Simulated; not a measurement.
All-electron atom: At13+ in [Xe] 4f14 5d4. All-electron calculation, non-relativistic Kohn-Sham, LB94 model potential, spin-polarised, spherical densities, point nucleus; open shells are filled with parallel spins first (spin-orbit coupling, left out, can overturn this in heavy ions); relativity is left out, which matters for an element this heavy. Program: a radial shooting solver on a logarithmic mesh with Libxc functionals.

Normalised radial functions P(r) = r R(r), r in bohr:

```
   r/bohr * 4f down (the largest magnitude, 1.62, reaches the edge; | marks zero)
 0.001759 *
 0.002645 *
 0.003977 *
 0.005981 *
 0.008995 *
  0.01353 *
  0.02034 *
  0.03059 *
  0.04563 |*
  0.06862 |    *
   0.1032 |            *
   0.1552 |                             *
   0.2334 |                                                *
   0.3509 |                                                      *
   0.5278 |                                       *
   0.7936 |               *
    1.193 |  *
    1.795 *
    2.699 *
```

4f down: eigenvalue -467.68 eV, 0 radial nodes, <r> = 0.405 bohr, 90 % of the charge inside 0.631 bohr.

The run behind this needed 0.37 s on one thread (processor not recorded).
